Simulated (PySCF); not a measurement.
**What settings do to a single point of [Eu(H2O)4]3+**

The sound run of [Eu(H2O)4]3+ (singlet in the valence; each metal's 4f electrons, 6 of them, lie in its core potential, out of spins and levels) uses PySCF 2.14.0, RKS PBE0, Eu lcecp-1-SVP with ECP52, O def2-SVP, H def2-SVP; non-relativistic Hamiltonian with scalar-relativistic core potentials where named; density fitting; no spin-orbit coupling, grid (50, 194), threshold 1e-8 Eh and 55 cycles, at the relaxed geometry:

```xyz
13

Eu    0.0000    0.0000    0.0000
O     1.3856    1.3474    1.2831
H     2.1862    1.0884    1.7925
H     1.3203    2.3162    1.4420
O    -1.3856   -1.2831    1.3474
H    -1.3203   -1.4420    2.3162
H    -2.1862   -1.7925    1.0884
O     1.3856   -1.3474   -1.2831
H     1.3203   -2.3162   -1.4420
H     2.1862   -1.0884   -1.7925
O    -1.3856    1.2831   -1.3474
H    -2.1862    1.7925   -1.0884
H    -1.3203    1.4420   -2.3162
```

There Eu1 has a Mulliken charge of 1.78 e and the dipole about the centre of mass is 0.00 D. Each run below changes one thing and starts from free metal ions and neutral atoms unless it says otherwise; with 55 cycles, smearing, a level shift and second-order steps follow where DIIS fails, and their cycles count. Energy shifts count from the sound run. On f atoms grids over 110 angular points are at least (60, 302).

Problem. One further run converged with energy shift (eV) -29.74, largest force component (eV/Å) 31.00, charge on Eu1 (e) 2.09, dipole about the centre of mass (D) 0.00. Which change was it?
A. start from the bare core Hamiltonian, limit 75 cycles
B. grid (10, 14)
C. threshold 1e-05

Solution. B.

Problem. And the other changes listed?

Solution. 
| change | outcome | cycles | energy shift (eV) | largest force component (eV/Å) | charge on Eu1 (e) | dipole about the centre of mass (D) |
| --- | --- | --- | --- | --- | --- | --- |
| start from the bare core Hamiltonian, limit 75 cycles | converged | 12 | 0.0000 | 0.01 | 1.78 | 0.00 |
| threshold 1e-05 | converged | 6 | 0.0000 | 0.01 | 1.78 | 0.00 |

Unsound on purpose, so not properties of the compound: grid (10, 14).

Forces carry noise of the integration grid, about 0.01 to 0.03 eV/Å.

An lcecp potential fixes the number of 4f electrons, so in runs with it no electron can move into or out of that shell.

Cost: 5 timed runs behind this (inputs of 13 atoms) took 4.1 s to 1.7 min of wall time each (median 7.5 s), on 2 threads of Arm Neoverse V2. The hosts were shared with other jobs, which can slow a run.
